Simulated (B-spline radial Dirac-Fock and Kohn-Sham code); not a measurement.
## M3 emission of No³⁺

System: the No³⁺ ion, [Rn] 5f13, inside a Watson sphere of charge -3 and radius 2 Å (a model of the Madelung potential; inside it an electron's potential energy is raised by 21.6 eV).

These are calculated numbers from a radial finite-basis atomic code; the model is a relativistic independent-particle model: LDA orbitals of the hole state, radiative multipoles to third order, Auger rates from the Coulomb interaction with a continuum orbital, Dirac-Fock energies.

| line | multipole | energy (eV) | width (meV) | share (%) |
| --- | --- | --- | --- | --- |
| M3-M4 | E1 | 681.4 | 0.199 | 0.0766 |
| M3-M5 | E1 | 967.0 | 5.55 | 2.14 |
| M3-N1 | E1 | 3608.8 | 42.1 | 16.2 |
| M3-N2 | E2 | 3816.9 | 0.161 | 0.0619 |
| M3-N3 | E2 | 4238.4 | 0.139 | 0.0535 |
| M3-N4 | E1 | 4563.3 | 18.8 | 7.25 |
| Mγ | E1 | 4637.3 | 137 | 52.7 |
| M3-N6 | E2 | – | 0.427 | 0.164 |
| M3-N7 | E2 | – | 2.54 | 0.978 |
| M3-O1 | E1 | 5218.3 | 11.4 | 4.37 |
| M3-O3 | E2 | 5415.5 | 0.0426 | 0.0164 |
| M3-O4 | E1 | 5545.9 | 4.60 | 1.77 |
| M3-O5 | E1 | 5562.1 | 34.3 | 13.2 |
| M3-P1 | E1 | 5646.5 | 2.33 | 0.895 |
| M3-O7 | E2 | 5710.0 | 0.227 | 0.0872 |

The listed lines hold 100.0 % of the radiative rate. A dash stands for an energy that rests on an unreliable hole state. The radiative width is 0.260 eV in the length form and 0.259 eV in the velocity form; the two differ because the transition energies are not eigenvalue differences of the potential that gave the orbitals.
